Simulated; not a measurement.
The numbers below are computed, except where a source is named.
Species: Cm22+. Configuration: [Xe] 4f14 5d6 (the NIST ground configuration).

Level of theory: scalar-relativistic Kohn-Sham, PBEsol, spin-polarised, spherical densities, finite nucleus; open shells are filled with parallel spins first (spin-orbit coupling, left out, can overturn this in heavy ions); Fermi nuclear charge, rms radius 5.8153 fm (a radial shooting solver on a logarithmic mesh with Libxc functionals).

Energy parts (eV):
part                       energy
total                  -844135.52
kinetic                1010845.94
electron-nucleus      -2115004.92
Hartree                 273149.73
exchange-correlation    -13126.27

Orbitals (lengths in bohr, moments of r in powers of bohr):
[
 {"orbital": "1s up", "occ.": "1", "eigenvalue (eV)": "-129175.4", "<r^2>": "0.0002318"},
 {"orbital": "1s down", "occ.": "1", "eigenvalue (eV)": "-129175.4", "<r^2>": "0.0002318"},
 {"orbital": "2s up", "occ.": "1", "eigenvalue (eV)": "-24975.76", "<r^2>": "0.003443"},
 {"orbital": "2s down", "occ.": "1", "eigenvalue (eV)": "-24974.59", "<r^2>": "0.003442"},
 {"orbital": "2p up", "occ.": "3", "eigenvalue (eV)": "-20536.46", "<r^2>": "0.003149"},
 {"orbital": "2p down", "occ.": "3", "eigenvalue (eV)": "-20535.44", "<r^2>": "0.003149"},
 {"orbital": "3s up", "occ.": "1", "eigenvalue (eV)": "-6772.642", "<r^2>": "0.02204"},
 {"orbital": "3s down", "occ.": "1", "eigenvalue (eV)": "-6772.071", "<r^2>": "0.02204"},
 {"orbital": "3p up", "occ.": "3", "eigenvalue (eV)": "-5551.971", "<r^2>": "0.02403"},
 {"orbital": "3p down", "occ.": "3", "eigenvalue (eV)": "-5551.360", "<r^2>": "0.02402"},
 {"orbital": "3d up", "occ.": "5", "eigenvalue (eV)": "-4559.226", "<r^2>": "0.02007"},
 {"orbital": "3d down", "occ.": "5", "eigenvalue (eV)": "-4558.307", "<r^2>": "0.02007"},
 {"orbital": "4s up", "occ.": "1", "eigenvalue (eV)": "-2136.312", "<r^2>": "0.1003"},
 {"orbital": "4s down", "occ.": "1", "eigenvalue (eV)": "-2135.225", "<r^2>": "0.1003"},
 {"orbital": "4p up", "occ.": "3", "eigenvalue (eV)": "-1736.483", "<r^2>": "0.1181"},
 {"orbital": "4p down", "occ.": "3", "eigenvalue (eV)": "-1735.444", "<r^2>": "0.1180"},
 {"orbital": "4d up", "occ.": "5", "eigenvalue (eV)": "-1358.019", "<r^2>": "0.1275"},
 {"orbital": "4d down", "occ.": "5", "eigenvalue (eV)": "-1356.790", "<r^2>": "0.1273"},
 {"orbital": "4f up", "occ.": "7", "eigenvalue (eV)": "-966.8907", "<r^2>": "0.1217"},
 {"orbital": "4f down", "occ.": "7", "eigenvalue (eV)": "-965.5972", "<r^2>": "0.1213"},
 {"orbital": "5s up", "occ.": "1", "eigenvalue (eV)": "-848.2259", "<r^2>": "0.3954"},
 {"orbital": "5s down", "occ.": "1", "eigenvalue (eV)": "-843.1988", "<r^2>": "0.3937"},
 {"orbital": "5p up", "occ.": "3", "eigenvalue (eV)": "-713.8912", "<r^2>": "0.4831"},
 {"orbital": "5p down", "occ.": "3", "eigenvalue (eV)": "-708.1709", "<r^2>": "0.4820"},
 {"orbital": "5d up", "occ.": "5", "eigenvalue (eV)": "-575.5207", "<r^2>": "0.5889"},
 {"orbital": "5d down", "occ.": "1", "eigenvalue (eV)": "-569.5717", "<r^2>": "0.5894"},
 {"orbital": "6s up", "occ.": "0", "eigenvalue (eV)": "-444.9596", "<r^2>": "1.233"},
 {"orbital": "6s down", "occ.": "0", "eigenvalue (eV)": "-441.2334", "<r^2>": "1.244"},
 {"orbital": "6p up", "occ.": "0", "eigenvalue (eV)": "-389.7615", "<r^2>": "1.490"},
 {"orbital": "6p down", "occ.": "0", "eigenvalue (eV)": "-386.7174", "<r^2>": "1.503"}
]

The highest occupied level is 5d down at -569.57 eV. Summed over all electrons, <r^2> = 11.52 bohr^2, which gives a Langevin (diamagnetic) susceptibility term of -9.12 x 10^-6 cm^3/mol. For comparison, the ionisation energy in NIST's Atomic Spectra Database is 580 eV (theoretical). In exact Kohn-Sham theory the highest level is minus the ionisation energy, but local and semilocal functionals leave it too shallow, through self-interaction and a potential that decays too fast; potentials with the right tail come closer. The electron density at the nucleus is 9.635e+06 e/bohr^3 (large components only). The density falls to 0.001 e/bohr^3 at r = 1.68 bohr.

Run time: the calculation behind this took 0.3 s of wall time on one thread (processor not recorded).
